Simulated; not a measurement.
CH₆AlClSi, SMILES [SiH3][Al]([CH3])[Cl].

The structure is a stationary point at r2SCAN-D4/def2-SVP.

Two levels are set side by side: PBE/def2-SVPD and PBE0/def2-SVPD. Energy differences of separate SCF runs at the same geometry; the states with an electron removed or added have multiplicity 2 and 2. Differences are taken from unrounded values.

```csv
quantity,PBE0,PBE,PBE minus PBE0
vertical ionisation energy (eV),9.49,9.19,-0.30
vertical singlet–triplet gap (eV),4.01,3.78,-0.23
```
